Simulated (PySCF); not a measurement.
Nuclear quadrupole coupling in `[H]B([H])N=C=S`

CH2BNS.
Geometry (PBE0-D3(BJ)/def2-SVP, Å), atoms numbered from 1 in this order:
```
atom  x, y, z in Å
B1     0.5818    1.0124    0.0010
H2     1.7878    0.9917    0.0526
H3    -0.0413    2.0456   -0.0412
N4    -0.1183   -0.2043   -0.0122
C5    -0.7143   -1.2423   -0.0046
S6    -1.4957   -2.6030    0.0043
```

Field gradients from the PBE0/pcSseg-1 density (PySCF, non-relativistic), principal values in atomic units, ordered |Vxx| ≤ |Vyy| ≤ |Vzz|:

```csv
atom,Vxx,Vyy,Vzz
B1,-0.1557,-0.3475,0.5032
N4,-0.0239,-0.1389,0.1628
S6,-0.3056,-1.4592,1.7648
```

Q: Find the asymmetry η = (Vxx − Vyy)/Vzz and the couplings χ = eQV/h (234.96 MHz × Q in barn × V in au), with Q(11B) = 0.04059 b, Q(14N) = 0.02044 b, Q(33S) = −0.0678 b.

A: 
```
atom                 environment  nucleus     η  χzz (MHz)  χxx (MHz)  χyy (MHz)
  B1   boron bonded to N and 2 H      11B  0.38      4.799     -1.485     -3.314
  N4  nitrogen bonded to B and C      14N  0.71      0.782     -0.115     -0.667
  S6          sulfur bonded to C      33S  0.65     -28.11       4.87      23.25
```

The tensor is traceless: Vxx + Vyy + Vzz = 0.

Q: What is Vzz at S6 in SI units (1 au = 9.71736 × 10²¹ V/m²)?

A: 1.7648 au = 17.149 × 10²¹ V/m².

Q: What couplings would deuterons (Q(2H) = 0.00286 b) have in place of the hydrogens, at this geometry?

A: 
```
atom  bonded to  bond length (Å)  Vzz (au)     η  χzz (kHz)
  H2         B1            1.207    0.1990  0.08        134
  H3         B1            1.207    0.1990  0.08        134
```

Geometry: PBE0-D3(BJ)/def2-SVP; no solvent, vibrations or thermal averaging. These gradients aren't converged with respect to the basis.

The run behind these numbers computed NMR shieldings as well. On an Arm Neoverse V2 with one thread, no GPU, on a shared host, this took 3.4 s.
